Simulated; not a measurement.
Molecule: CH7AlN2, net charge 0, singlet state. SMILES: [CH3][Al]([NH2])[NH2]

Atoms: C1, Al2, N3, N4, H5, H6, H7, H8, H9, H10, H11. Bonds: C1-Al2, C1-H5, C1-H6, C1-H7, Al2-N3, Al2-N4, N3-H8, N3-H9, N4-H10, N4-H11.

Optimised bond lengths (Å) and angles (degrees) at several levels: HF/def2-TZVP with the program; SVWN5/def2-TZVP with the program; PBE/def2-TZVP with the program; r2SCAN/def2-TZVP with the program; B3LYP-D3(BJ)/def2-TZVP with the program; PBE0/def2-TZVP with the program; wB97X-V/def2-TZVP with the program.

```json
[
 {"coordinate": "C1-Al2", "HF/def2-TZVP": "1.961", "SVWN5/def2-TZVP": "1.935", "PBE/def2-TZVP": "1.961", "r2SCAN/def2-TZVP": "___", "B3LYP-D3(BJ)/def2-TZVP": "1.952", "PBE0/def2-TZVP": "1.950", "wB97X-V/def2-TZVP": "1.953"},
 {"coordinate": "C1-H5", "HF/def2-TZVP": "1.087", "SVWN5/def2-TZVP": "1.102", "PBE/def2-TZVP": "1.100", "r2SCAN/def2-TZVP": "1.094", "B3LYP-D3(BJ)/def2-TZVP": "1.093", "PBE0/def2-TZVP": "1.094", "wB97X-V/def2-TZVP": "1.095"},
 {"coordinate": "C1-H7", "HF/def2-TZVP": "1.088", "SVWN5/def2-TZVP": "1.103", "PBE/def2-TZVP": "1.101", "r2SCAN/def2-TZVP": "1.095", "B3LYP-D3(BJ)/def2-TZVP": "1.094", "PBE0/def2-TZVP": "1.095", "wB97X-V/def2-TZVP": "1.096"},
 {"coordinate": "Al2-N3", "HF/def2-TZVP": "1.769", "SVWN5/def2-TZVP": "1.768", "PBE/def2-TZVP": "1.787", "r2SCAN/def2-TZVP": "___", "B3LYP-D3(BJ)/def2-TZVP": "1.777", "PBE0/def2-TZVP": "1.774", "wB97X-V/def2-TZVP": "1.777"},
 {"coordinate": "N3-H8", "HF/def2-TZVP": "0.995", "SVWN5/def2-TZVP": "1.017", "PBE/def2-TZVP": "1.015", "r2SCAN/def2-TZVP": "1.008", "B3LYP-D3(BJ)/def2-TZVP": "1.008", "PBE0/def2-TZVP": "1.007", "wB97X-V/def2-TZVP": "1.008"},
 {"coordinate": "Al2-C1-H5", "HF/def2-TZVP": "112.0", "SVWN5/def2-TZVP": "111.7", "PBE/def2-TZVP": "111.8", "r2SCAN/def2-TZVP": "___", "B3LYP-D3(BJ)/def2-TZVP": "111.9", "PBE0/def2-TZVP": "111.9", "wB97X-V/def2-TZVP": "112.0"},
 {"coordinate": "Al2-C1-H7", "HF/def2-TZVP": "111.0", "SVWN5/def2-TZVP": "111.3", "PBE/def2-TZVP": "111.3", "r2SCAN/def2-TZVP": "___", "B3LYP-D3(BJ)/def2-TZVP": "111.2", "PBE0/def2-TZVP": "111.2", "wB97X-V/def2-TZVP": "111.2"}
]
```

Task: Fill in the missing entries.

Result: 
- C1-Al2, r2SCAN/def2-TZVP: 1.948
- Al2-N3, r2SCAN/def2-TZVP: 1.775
- Al2-C1-H5, r2SCAN/def2-TZVP: 112.1
- Al2-C1-H7, r2SCAN/def2-TZVP: 111.4
